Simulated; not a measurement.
Reaction (redistribution): `[F][Zn][BH][SiH3]` + `[CH3][SnH2][Cl]` → `[CH3][SnH2][BH][SiH3]` + `[F][Zn][Cl]`

Isolated molecules relaxed with PBE0-D4/def2-TZVP; ΔE leaves out vibrations. CBS: MP2 limit from def2 TZ/QZ plus the TZ coupled-cluster correction, frozen cores. Functionals use def2-TZVPP. def2 core potentials past Kr. For Sn outer-core shells are correlated without core-valence functions, which leaves a few kJ/mol of doubt a bond. Scalar relativity is left out up to krypton. Each species was taken in one conformer, which may not be the lowest.

Problem. Is it downhill or uphill in electronic energy at CCSD(T)/CBS, and by how much? (Best estimate.)

Solution. The program gave: Downhill: ΔE = -4.6 kcal/mol.

Problem. What do these levels give: PBE, PBE0, SCS-MP2/def2-TZVPP, CCSD/def2-TZVPP, CCSD(T)/def2-TZVPP, HF/def2-QZVPP? (Best estimate.)

Solution. The program gave: PBE 1.0, PBE0 -1.3, SCS-MP2/def2-TZVPP -3.3, CCSD/def2-TZVPP -4.5, CCSD(T)/def2-TZVPP -4.0, HF/def2-QZVPP -6.4 kcal/mol.

Largest T1 diagnostic among the species: 0.016.

From PBE to PBE0 (25 % exact exchange), in def2-TZVPP and without D4, ΔE moves by −2.3 kcal/mol. In def2-TZVPP, CCSD(T) changes the Hartree–Fock value by +1.5 kcal/mol (the triples alone add +0.5 kcal/mol) and MP2 by +2.1 kcal/mol.

Wall times of runs on species here (3 to 13 atoms): PBE0-D4/def2-TZVPP single point (4 runs), 1 to 4.1 s each; CCSD(T)/def2-TZVPP single point (2 runs), 31 s to 5.3 min each. They ran on 2 to 4 threads of Arm Neoverse N1 or Arm Neoverse V1 (where recorded). Some hosts were shared with other jobs. The program was a development build.
